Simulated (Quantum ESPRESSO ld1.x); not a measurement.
Problem. Es+, 98 electrons, occupied as [Rn] 5f11 7s1. Calculated with ld1.x of Quantum ESPRESSO 7.5: Dirac Kohn-Sham, revPBE, spin-unpolarised, spherical densities, point nucleus; open shells are shared between the two j in proportion to 2j + 1.

Spin-orbit splittings of the eigenvalues, e(l+1/2) - e(l-1/2), with zeta = 2 splitting/(2l+1) and mean radii in bohr:

| shell | occ. | splitting (eV) | zeta (eV) | <r> j=l-1/2 | <r> j=l+1/2 |
|---|---|---|---|---|---|
| 2p | 6 | 5557 | 3705 | 0.04023 | 0.05148 |
| 3p | 6 | 1305 | 870.2 | 0.1228 | 0.1430 |
| 3d | 10 | ? | ? | 0.1227 | 0.1285 |
| 4p | 6 | 352.7 | 235.1 | 0.2808 | 0.3193 |
| 4d | 10 | 62.85 | 25.14 | 0.3132 | 0.3243 |
| 4f | 14 | 17.34 | 4.955 | 0.3076 | 0.3129 |
| 5p | 6 | 90.39 | 60.26 | 0.5964 | 0.6776 |
| 5d | 10 | 13.37 | 5.350 | 0.7429 | 0.7708 |
| 5f | 11 | 1.785 | 0.5099 | 1.133 | 1.180 |
| 6p | 6 | 13.77 | 9.183 | 1.430 | 1.710 |
| 6d | 0 | 0.6023 | 0.2409 | 2.926 | 3.153 |
| 7p | 0 | 1.024 | 0.6830 | 4.509 | 5.267 |

Estimate the 3d splitting.

Solution. 252.3 eV (zeta = 100.9 eV).

Timing: the calculation behind this needed 0.88 s of wall time on one thread (processor not recorded).
